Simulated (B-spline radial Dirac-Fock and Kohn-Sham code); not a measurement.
# How the levels of rutherfordium move as electrons are removed

Level of theory: Dirac-Fock energy differences between relaxed states, corrected for Breit and QED terms; a radial atomic solver. Each ion is free and in its tabulated ground configuration. Electron correlation is not included.

Reference: Rf⁸⁸⁺, [Ne] 3s2 3p4, with K (1s) 165815.3 eV, L1 (2s) 39616.7 eV. Shifts from it, in eV (a dash: the subshell is empty, belongs to an open shell averaged over j, or its hole state is left out as unreliable):

```
  ion  configuration   K (1s)  L1 (2s)
Rf⁸⁹⁺   [Ne] 3s2 3p3   +326.6   +268.6
Rf⁹⁰⁺   [Ne] 3s2 3p2        ?        ?
Rf⁹¹⁺   [Ne] 3s2 3p1   +987.3   +810.7
Rf⁹²⁺       [Ne] 3s2  +1321.3  +1084.3
Rf⁹³⁺       [Ne] 3s1        –        –
Rf⁹⁴⁺   [He] 2s2 2p6  +1996.0  +1618.4
Rf⁹⁵⁺   [He] 2s2 2p5  +2788.2  +2117.2
Rf⁹⁶⁺   [He] 2s2 2p4  +3587.1  +2619.3
Rf⁹⁷⁺   [He] 2s2 2p3  +4392.9  +3124.9
```

Problem. Give the missing shifts for Rf⁹⁰⁺.

Solution. K (1s) +655.7, L1 (2s) +538.8 (eV).

Values without a named source are computed, but for edge energies of neutral atoms, which are taken from tables.
